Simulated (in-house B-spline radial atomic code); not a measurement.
BP86 excitations of Sg6+

Method: BP86. Computed with an all-electron radial atomic-structure program (B-spline basis): linear response of the closed shell [Rn] 5f14 with the functional's adiabatic kernel; scalar-relativistic (spin-free one-electron X2C), finite nucleus, no spin-orbit coupling, no double excitations, S, P, D and F terms only; shells from n = 4 respond. Only terms of natural parity with L up to 3 were computed.

Spin-orbit coupling is strong here, so these LS terms don't match observed levels.

Command:
```bash
python run_td.py task.json out
```
Settings (radii: box in bohr, nucleus in fm):
```
Z                        106
electrons                100
configuration            [Rn] 5f14
hamiltonian              x2c
method                   b88,p86
box_radius               14.35
rms_radius               5.96664
intervals                69
```

Run time, properties included: 5.7 s on 1 thread of Intel(R) Xeon(R) Platinum 8259CL CPU @ 2.50GHz (Skylake/Cascade Lake), on a shared host.

The lowest states, in the order of their Tamm-Dancoff energies; the method's threshold (minus the highest occupied level) is 98.62 eV. Labels give the largest channel, * marks a mixed state, and oscillator strengths are full-response dipole values. Semilocal kernels can invert the small singlet-triplet splittings of Rydberg terms. Energies in eV:

```csv
state,full response,Tamm-Dancoff,oscillator strength
5f → 6d 3P,33.55,33.59,-
5f → 6d 3F,?,?,-
5f → 6d 1F,34.72,34.73,-
5f → 6d 1P,36.21,36.42,0.243
5f → 7s 3F,38.87,38.87,-
5f → 7s 1F,39.09,39.09,-
6p → 6d 3P,42.57,42.63,-
6p → 6d 3F,?,?,-
6p → 6d 1F,44.80,44.85,-
6p → 7s 3P,48.38,48.38,-
6p → 7s 1P*,48.47,48.64,0.0567
```

(1) Where does 6p → 6d 3F lie?

(2) Where does 5f → 6d 3F lie?

(3) How large is the singlet-triplet splitting of 5f → 6d (F terms) in Tamm-Dancoff?

(4) What polarisabilities and dispersion coefficient does the method give?

Answers

(1) At 42.94 eV in full response, 42.99 eV in Tamm-Dancoff.

(2) At 33.97 eV in full response, 33.99 eV in Tamm-Dancoff.

(3) 0.74 eV, from the unrounded values.

(4) Dipole 2.943 bohr³, quadrupole 3.793 bohr⁵, C6 16.33 hartree·bohr⁶ for two such species.
